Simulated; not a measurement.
All-electron atom: Fm LXII in [Kr] 4d3 (the NIST ground configuration). Calculated with a radial shooting solver on a logarithmic mesh with Libxc functionals: scalar-relativistic Kohn-Sham, BLYP, spin-polarised, spherical densities, finite nucleus; open shells are filled with parallel spins first (spin-orbit coupling, left out, can overturn this in heavy ions); Fermi nuclear charge, rms radius 5.89 fm (estimated from 0.836 A^(1/3) + 0.57 fm).

Normalised radial functions P(r) = r R(r), r in bohr:

| r | 4d up |
|---|---|
| 0.001845 | 0.0005 |
| 0.002346 | 0.0010 |
| 0.002958 | 0.0018 |
| 0.003761 | 0.0034 |
| 0.004743 | 0.0063 |
| 0.006029 | 0.0117 |
| 0.007665 | 0.0215 |
| 0.009666 | 0.0384 |
| 0.01229 | 0.0690 |
| 0.0155 | 0.1194 |
| 0.0197 | 0.2053 |
| 0.02504 | 0.3410 |
| 0.03158 | 0.5331 |
| 0.04015 | 0.7979 |
| 0.05104 | 1.1016 |
| 0.06437 | 1.3535 |
| 0.08183 | 1.4229 |
| 0.1032 | 1.1315 |
| 0.1312 | 0.3528 |
| 0.1668 | -0.7786 |
| 0.2103 | -1.7873 |
| 0.2674 | -2.2067 |
| 0.3399 | -1.8002 |
| 0.4286 | -1.0043 |
| 0.5449 | -0.3481 |
| 0.6872 | -0.0741 |
| 0.8736 | -0.0076 |

4d up: eigenvalue -3992.3 eV, 1 radial node at r = 0.142 bohr, <r> = 0.272 bohr, 90 % of the charge inside 0.395 bohr.

Run time: the calculation behind this took 0.26 s of wall time on one thread (processor not recorded).
